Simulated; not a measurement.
`C[O][GeH]([F])[Cl]` + `C=N` → `C=[N][GeH]([F])[Cl]` + CH₃OH at 600 K and 1 bar (ligand exchange at a Ge–O bond).

Isolated molecules relaxed with PBE0-D4/def2-TZVP; ΔE leaves out vibrations. CCSD(T)/CBS adds triple-zeta CCSD(T) − MP2 to the extrapolated MP2 energy (def2 sets, frozen cores). This one scheme is used for every species. For Ge outer-core shells are correlated without core-valence functions, which leaves a few kJ/mol of doubt a bond. Scalar relativity is left out up to krypton. Each species was taken in one conformer, which may not be the lowest.

```
              species  CCSD(T)/CBS energy (Eh)  H − E (kJ/mol)  S (J/(mol·K))
 `C[O][GeH]([F])[Cl]`              -2751.40462           201.0          452.8
                `C=N`                -94.52360           129.6          259.4
`C=[N][GeH]([F])[Cl]`              -2730.30204           167.2          428.4
                CH₃OH               -115.61712           163.6          277.3
```

H − E and S are ideal-gas, rigid-rotor, harmonic terms from PBE0-D4/def2-TZVP, for one conformer and one mirror image of each species. 1 Eh = 2625.50 kJ/mol, R = 8.31446 J/(mol·K).

By hand: ΔE, ΔH, ΔS and ΔG.

ΔE = (-2730.30204) + (-115.61712) − (-2751.40462) − (-94.52360) = 0.00906 Eh = 23.8 kJ/mol. Δ(H − E) = 167.2 + 163.6 − 201.0 − 129.6 = 0.2, so ΔH = 24.0 kJ/mol. ΔS = 428.4 + 277.3 − 452.8 − 259.4 = -6.5 J/(mol·K). ΔG = 24.0 − 600 × (-6.5)/1000 = 27.9 kJ/mol.

By hand: the equilibrium constant, and the temperature at which ΔG would vanish if ΔH and ΔS stayed fixed.

log₁₀ K = −ΔG/(RT ln 10) = -2.4. ΔH and −TΔS have one sign here, so there is no such temperature.

The number of gas molecules stays the same, so ΔS is small and ΔH decides. A doubt of 5 kJ/mol in ΔE shifts log₁₀ K by 0.4 here. Other conformers and mirror images would add mixing entropy, several J/(mol·K) or more a flexible species. Modes under 60 cm⁻¹, often nearly free rotors, make the harmonic entropy too high. These are equilibria of isolated gas molecules and say nothing of rates. Largest T1 diagnostic: 0.012 (customary marks: 0.02 for closed shells, 0.045 for open ones).

ΔS is within the doubt of such terms, so its sign, and with it that verdict, could turn.

Wall-clock times of runs on species here (5 to 9 atoms): PBE0-D4/def2-TZVP relaxation (3 runs), 6 to 28 s each; PBE0-D4/def2-TZVP vibrational analysis (4 runs), 11 s to 2.7 min each. They ran on 2 to 4 threads of Arm Neoverse V1 or Intel Xeon 6975P-C (where recorded). Some hosts were shared, so the times are rough. The program was a development build.
